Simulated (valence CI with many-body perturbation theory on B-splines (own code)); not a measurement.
## Level structure of Fl¹⁰⁰⁺

Computed by configuration interaction combined with many-body perturbation theory (CI+MBPT): four valence electrons over a frozen Dirac-Fock core [Ne], a basis of 11 s, 11 p, 9 d, 7 f, 5 g, 2 h, 1 i functions for each j, with the one-electron correlation potential Σ1 (screened to all orders), the two-electron term Σ2, the three-electron term Σ3, Breit, model QED; selected single and double excitations, second order for the rest (own B-spline code, finite nucleus).

The last digits are not significant, and no measured levels were compared; by estimate large intervals hold to a few tenths of a per cent, small ones and those within an open d or f shell to about a per cent. The start configuration was taken from a lighter ion of the sequence.

Levels 46 to 79 of 79, with energies above the lowest level, (3s^2 3p1/2^2) J=0. "Leading %" is the weight of the configuration and term that name the level; weights of strongly mixed levels are sums over their largest components and can fall short. In the jj column 3d3/2^4 stands for four electrons in 3d with j = 3/2. Lifetimes count E1, E2, E3, M1 and M2 decay at the calculated energies, and are blank where another channel may lead or the interval is too uncertain; long ones can be off by a factor of two.

```csv
No.,Configuration,Term,J,E (Ry),Leading %,Lifetime,g,Second component,Leading jj
46,3s2 3p 3d,3D°,3,563.63,68,146 fs,1.199,29 % 3s2 3p 3d 1F°,3s^2 3p3/2 3d5/2 (99 %)
47,3s 3p 3d2,5G°,2,564.79,30,109 fs,0.724,22 % 3s 3p 3d2 3F°,3s 3p1/2 3d3/2^2 (68 %)
48,3s2 3p 3d,1P°,1,565.18,60,195 fs,1.061,28 % 3s2 3p 3d 3P°,3s^2 3p3/2 3d5/2 (99 %)
49,3p3 3d,3P°,0,567.40,45,46.6 fs,,16 % 3p3 3d 5D°,3p1/2^2 3p3/2 3d3/2 (69 %)
50,3s 3p 3d2,3G°,3,567.72,12,107 fs,0.975,12 % 3s 3p 3d2 5G°,3s 3p1/2 3d3/2^2 (61 %)
51,3s 3p 3d2,5G°,2,567.91,21,11.6 fs,0.817,14 % 3p3 3d 3D°,3p1/2^2 3p3/2 3d3/2 (52 %)
52,3p3 3d,3D°,1,568.39,29,19.7 fs,1.001,23 % 3p3 3d 3P°,3p1/2^2 3p3/2 3d3/2 (84 %)
53,3p3 3d,3F°,3,570.02,16,4.76 fs,1.003,14 % 3p3 3d 3G°,3p1/2^2 3p3/2 3d3/2 (60 %)
54,3s 3p 3d2,3D°,1,573.87,33,4.09 fs,0.808,19 % 3s 3p 3d2 5F°,3s 3p1/2 3d3/2^2 (98 %)
55,3s 3p 3d2,3P°,0,573.93,38,3.19 fs,,28 % 3s 3p 3d2 5D°,3s 3p1/2 3d3/2^2 (69 %)
56,3s 3p 3d2,3D°,1,574.90,25,3.00 fs,1.024,14 % 3s 3p 3d2 3P°,3s 3p1/2 3d3/2^2 (85 %)
57,3s 3p 3d2,3D°,2,575.45,16,2.33 fs,1.089,12 % 3s 3p 3d2 5F°,3s 3p1/2 3d3/2^2 (84 %)
58,3s 3p2 3d,5D,4,579.94,45,777 fs,1.353,34 % 3s 3p2 3d 5F,3s 3p1/2 3p3/2 3d5/2 (99 %)
59,3s 3p2 3d,3P,2,582.64,34,38.9 fs,1.338,17 % 3s 3p2 3d 5P,3s 3p1/2 3p3/2 3d5/2 (97 %)
60,3s 3p2 3d,3G,5,582.71,65,12.8 ps,1.231,35 % 3s 3p2 3d 5F,3s 3p1/2 3p3/2 3d5/2 (100 %)
61,3s 3p2 3d,5P,3,583.78,36,158 fs,1.312,32 % 3s 3p2 3d 3F,3s 3p1/2 3p3/2 3d5/2 (99 %)
62,3s 3p2 3d,3D,3,585.06,59,40.0 fs,1.239,15 % 3s 3p2 3d 3F,3s 3p1/2 3p3/2 3d5/2 (96 %)
63,3s 3p2 3d,3P,1,585.63,31,140 fs,1.162,28 % 3s 3p2 3d 3D,3s 3p1/2 3p3/2 3d5/2 (100 %)
64,3s 3p2 3d,3F,4,585.74,43,65.1 fs,1.152,30 % 3s 3p2 3d 1G,3s 3p1/2 3p3/2 3d5/2 (96 %)
65,3s 3p2 3d,1D,2,586.25,34,30.2 fs,1.078,16 % 3s 3p2 3d 3P,3s 3p1/2 3p3/2 3d5/2 (98 %)
66,3s 3p2 3d,3D,3,586.92,32,8.55 fs,1.158,15 % 3s 3p2 3d 1F,3s 3p1/2 3p3/2 3d5/2 (85 %)
67,3s 3p2 3d,3F,4,587.07,50,14.5 fs,1.135,21 % 3s 3p2 3d 3G,3s 3p1/2 3p3/2 3d5/2 (85 %)
68,3s 3p2 3d,3P,1,587.48,21,18.0 fs,1.074,16 % 3s 3p2 3d 1P,3s 3p1/2 3p3/2 3d5/2 (85 %)
69,3s 3p2 3d,1D,2,589.02,14,27.8 fs,1.159,14 % 3s 3p2 3d 3P,3s 3p1/2 3p3/2 3d5/2 (74 %)
70,3s 3p2 3d,1F,3,589.21,21,6.93 fs,1.103,20 % 3s 3p2 3d 3F,3s 3p1/2 3p3/2 3d5/2 (83 %)
71,3s 3p2 3d,3D,1,589.24,27,48.6 fs,1.143,25 % 3s 3p2 3d 1P,3s 3p1/2 3p3/2 3d5/2 (93 %)
72,3s 3p2 3d,3P,0,589.44,55,87.2 fs,,41 % 3s 3p2 3d 1S,3s 3p1/2 3p3/2 3d5/2 (98 %)
73,3s 3p2 3d,3D,2,590.55,32,4.48 fs,1.146,27 % 3s 3p2 3d 3P,3s 3p1/2 3p3/2 3d5/2 (99 %)
74,3s2 3d2,3F,3,593.98,64,2.83 fs,1.051,12 % 3s 3p2 3d 3F,3s^2 3d3/2 3d5/2 (64 %)
75,3s2 3d2,1G,4,594.87,63,3.36 fs,1.033,18 % 3s2 3d2 3F,3s^2 3d3/2 3d5/2 (81 %)
76,3s2 3d2,3P,2,595.08,36,2.84 fs,1.138,18 % 3s2 3d2 1D,3s^2 3d3/2 3d5/2 (71 %)
77,3p2 3d2,3F,2,595.62,41,755 fs,0.756,20 % 3p2 3d2 5G,3p1/2^2 3d3/2^2 (99 %)
78,3s2 3d2,3P,1,595.72,77,3.00 fs,1.450,8 % 3s 3p2 3d 3P,3s^2 3d3/2 3d5/2 (77 %)
79,3p2 3d2,3P,0,599.12,59,1.17 ps,,23 % 3p2 3d2 5D,3p1/2^2 3d3/2^2 (99 %)
```

Timing: the run behind this took 3.3 min (wall time) on one thread of Arm Neoverse V2. The host was shared with other jobs, which can slow a run.
